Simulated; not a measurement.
Interaction energy ladder

The pair of C2H3O2⁻ (SMILES CC(=O)[O-], atoms 1–7) and C3H3N (SMILES C=CC#N, atoms 8–14), both closed shells, in one local arrangement (a lower one may exist), relaxed at PBE0-D4/def2-TZVPD:

```xyz
14
angstrom
C 0.0418 -0.5883 -2.1227
C 0.3545 0.9102 -1.9376
O -0.1565 1.4382 -0.9127
O 1.0654 1.4541 -2.7966
H 0.5231 -0.9887 -3.0166
H -1.0409 -0.7300 -2.1957
H 0.3788 -1.1500 -1.2454
C 0.8366 0.1900 2.1375
C -0.3845 0.0919 1.6157
C -1.4382 -0.5555 2.3172
N -2.3093 -1.0754 2.8690
H 1.0917 -0.2135 3.1122
H 1.6085 0.6934 1.5666
H -0.5709 0.5238 0.6091
```

Computed with an electronic-structure code (basis: def2-TZVPPD, with def2-QZVPPD for the basis limit); correlated methods freeze the cores. B3LYP uses VWN-RPA correlation. Extrapolation: Hartree–Fock as exp(−7.88 √X), correlation as X^−2.97. Interaction energies count from these two fragments, frozen as in the pair, with the counterpoise correction; negative means bound.

(1) What is the interaction energy by CCSD(T) at an estimated basis limit (MP2 extrapolated from triple and quadruple zeta, plus CCSD(T) − MP2 in triple zeta)? (To be estimated.)

(2) Which atoms make the shortest contact between the fragments?

T1 diagnostic: at most 0.018. The restricted Hartree–Fock reference is unstable towards an unrestricted one at one or more of these structures.

## Answers

(1) By the calculation: -66.9 kJ/mol. Hartree–Fock alone gives -53.3 kJ/mol at the basis limit. It counts from the two fragments frozen as in the pair.

The same quantity by other methods in triple zeta, and each one's difference from that estimate:
| method | E_int (kJ/mol) | difference |
| --- | --- | --- |
| PBE-D4 | -72.0 | -5.1 |
| revPBE-D4 | -67.4 | -0.5 |
| BLYP-D4 | -67.9 | -1.0 |
| r2SCAN-D4 | -72.0 | -5.1 |
| B97M-V | -68.6 | -1.7 |
| PBE0-D4 | -71.8 | -4.9 |
| B3LYP-D4 | -69.5 | -2.6 |
| HSE06-D4 | -71.7 | -4.8 |
| wB97X-V | -67.7 | -0.7 |
| wB97M-V | -68.0 | -1.1 |
| B2PLYP | -62.1 | 4.8 |
| HF | -53.1 | 13.8 |
| MP2 | -64.7 | 2.2 |
| CCSD | -61.5 | 5.4 |
| CCSD(T) | -64.0 | 2.9 |
Differences are method less estimate.

(2) O3 and H14, 1.82 Å apart.

Energy to bend the free fragments (PBE0-D4 minima) into their shapes in the pair, CCSD(T)/def2-TZVPPD: C2H3O2⁻ 0.8 kJ/mol; C3H3N 2.3 kJ/mol. This must be added to the interaction energy to get the binding energy from relaxed fragments.

Basis-set superposition shift (counterpoise-corrected less uncorrected): CCSD(T) 4.4; MP2 4.4; HF 0.3; PBE0-D4 0.4; wB97M-V 0.4 kJ/mol.

For scale, one of the runs: CCSD(T)/def2-TZVPPD, 404 basis functions, launched by `dft run in.yaml --threads 2 --pin off --events-out ev --progress --plain --max-ram 22528MiB --backend cuda --devices 0, --max-vram 18GiB`. Time: 29 s of wall clock on 2 CPU threads of an AMD EPYC 7R13 and a share of one NVIDIA H100; the host was shared. Peak host memory: 1.9 GiB.
